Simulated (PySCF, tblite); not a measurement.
Isomers of C4H9Si2 (doublet state), one GFN2-xTB conformer each. Single-point energies are computed at B3LYP/pcH-1 (PySCF, gas phase, no added dispersion term), electronic only. GFN2-xTB treats the open shell by occupation alone, and not every SCF solution was tested for stability.

Question: Rank them by B3LYP/pcH-1 energy, lowest first (kJ/mol).
A. `[CH2:1]=[CH:2]/[C:3]([SiH2:4])=[CH:5]/[SiH3:6]` (doublet state) with C1–C2–C3–Si4 -18°
B. `[CH2:1]=[CH:2]/[C:3]([SiH3:4])=[CH:5]/[SiH2:6]` (doublet state) with C1–C2–C3–Si4 0°, C3–C5–Si6–H -179° and 1°

Answer: B (0.0), A (19.5).

Neighbours under 21 kJ/mol apart (C=C/C([SiH3])=C/[SiH2] and C=C/C([SiH2])=C/[SiH3]) can change places with a better method, another conformer or zero-point energy. GFN2-xTB itself gives, in the same order: 0.0, 17.0. Both levels put the same isomer lowest.

What happens when harmonic zero-point energies from GFN2-xTB frequencies are added?

```
                SMILES  ZPE (kJ/mol)  electronic (kJ/mol)  with ZPE (kJ/mol)
C=C/C([SiH3])=C/[SiH2]         267.1                  0.0                0.0
C=C/C([SiH2])=C/[SiH3]         266.8                 19.5               19.1
```

The zero-point energies span 0.3 kJ/mol. The order is unchanged.

As an exercise, what shares would exp(−E/RT) give at 500 K from these electronic energies alone (no entropy, no degeneracies)?

RT = 4.157 kJ/mol: C=C/C([SiH3])=C/[SiH2] 99.1 %, C=C/C([SiH2])=C/[SiH3] 0.9 %.

Wall time of the runs with 15 atoms in the input: PySCF (2 runs), 72 s to 1.8 min each. They ran on one thread of Arm Neoverse V1 or Intel Xeon at 2.7 GHz. Each time covers all that its run computed. The hosts were shared, so the times are rough.
